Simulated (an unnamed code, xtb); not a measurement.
C6H7Al: which of two structures lies lower

We compare a, a singlet given by its coordinates, with b, `CC#[C][AlH][C]#CC`, a singlet. Both are isolated molecules in the gas phase, relaxed with r2SCAN-D4/def2-SVP.

a (Å):

```yaml
atoms:
  - { symbol: C, position_ang: [-1.8592, 2.4747, -2.4401] }
  - { symbol: C, position_ang: [-2.2664, 2.0344, -1.2951] }
  - { symbol: C, position_ang: [-2.1112, 1.2747, -0.1794] }
  - { symbol: C, position_ang: [-1.2639, 1.7341, 0.9985] }
  - { symbol: C, position_ang: [0.1928, 1.9552, 0.6571] }
  - { symbol: C, position_ang: [0.7422, 1.6673, -0.5436] }
  - { symbol: Al, position_ang: [-0.5093, 1.0509, -1.9124] }
  - { symbol: H, position_ang: [-2.1996, 3.2745, -3.0959] }
  - { symbol: H, position_ang: [-2.7549, 0.3936, -0.0530] }
  - { symbol: H, position_ang: [-1.3360, 0.9773, 1.7998] }
  - { symbol: H, position_ang: [-1.6807, 2.6588, 1.4430] }
  - { symbol: H, position_ang: [0.7933, 2.3742, 1.4812] }
  - { symbol: H, position_ang: [1.8216, 1.8492, -0.6352] }
  - { symbol: H, position_ang: [-0.5395, -0.3056, -2.7297] }
```

Close contacts (Å): C1–C2 1.29, C1–Al7 2.03, C2–C3 1.36, C2–Al7 2.11, C3–C4 1.52, C4–C5 1.51, C5–C6 1.35, C6–Al7 1.95, C1–H8 1.09, C3–H9 1.10, C4–H10 1.10, C4–H11 1.11, C5–H12 1.10, C6–H13 1.10, Al7–H14 1.58.

b (Å):

```xyz
14

C    -4.1742    0.5114    1.6227
C    -2.9896    1.2638    1.2559
C    -1.9848    1.9002    0.9438
C     0.5342    2.4529   -1.0937
C     1.1724    2.1778   -2.1080
C     1.9216    1.8491   -3.3057
Al   -0.4337    2.8945    0.4804
H    -4.4301   -0.2363    0.8545
H    -4.0232   -0.0215    2.5758
H    -5.0430    1.1780    1.7496
H     0.0509    4.0850    1.4017
H     2.2209    0.7881   -3.3059
H     1.3151    2.0228   -4.2097
H     2.8358    2.4589   -3.3902
```

Problem. Which of the two would you expect CCSD(T)/def2-SVP + ΔMP2/def2-TZVPP electronic energies to favour?

Solution. Structure a; the calculation gives E(b) − E(a) = +2.9 kcal/mol.

How the difference moves with the method:

| level | geometry | E(b) − E(a) (kcal/mol) | departure from the last row (kcal/mol) | job, with rough time for the two |
| --- | --- | --- | --- | --- |
| r2SCAN-D4/def2-SVP | r2SCAN-D4/def2-SVP | +12.3 | +9.4 | optimisation, 76 s |
| HF/def2-SVP | r2SCAN-D4/def2-SVP | −11.2 | −14.1 | part of the CCSD(T) run |
| MP2/def2-SVP | r2SCAN-D4/def2-SVP | +1.5 | −1.4 | part of the CCSD(T) run |
| CCSD(T)/def2-SVP | r2SCAN-D4/def2-SVP | +3.6 | +0.7 | single point |
| CCSD(T)/def2-SVP + ΔMP2/def2-TZVPP | r2SCAN-D4/def2-SVP | +2.9 |  | single point, 53 s |

HF/def2-SVP puts the two in the other order. The largest departure from CCSD(T)/def2-SVP + ΔMP2/def2-TZVPP is that of HF/def2-SVP, 14.1 kcal/mol. A small imaginary or near-zero mode remains, so no thermal terms are given. Levels run at GFN2-xTB geometries aren't shown. The last row adds to CCSD(T) the change of the MP2 difference between the two basis sets, here −0.7 kcal/mol.

The correlated steps freeze 11 core orbitals. Codes used: unnamed code, xtb 6.7.1; the last row on 4 threads of Arm Neoverse V1 on a shared host.
